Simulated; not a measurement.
Species: Pb III. Configuration: [Hg]. Calculated with a radial shooting solver on a logarithmic mesh with Libxc functionals: scalar-relativistic Kohn-Sham, r2SCAN, spin-polarised, spherical densities, finite nucleus; meta-GGA in the generalised Kohn-Sham scheme; Fermi nuclear charge, rms radius 5.5012 fm.

X-ray form factor f0, the Fourier transform of the density (f0(0) = 80):

sin(theta)/lambda (1/angstrom),f0 (electrons)
0.05,79.175
0.1,76.878
0.15,73.547
0.2,69.680
0.25,65.678
0.3,61.792
0.4,54.785
0.5,48.911
0.6,44.018
0.8,36.279
1,30.208
1.25,24.250
1.5,19.977
2,15.240

Run time: the calculation behind this needed 0.31 s (wall time) on one thread (processor not recorded).
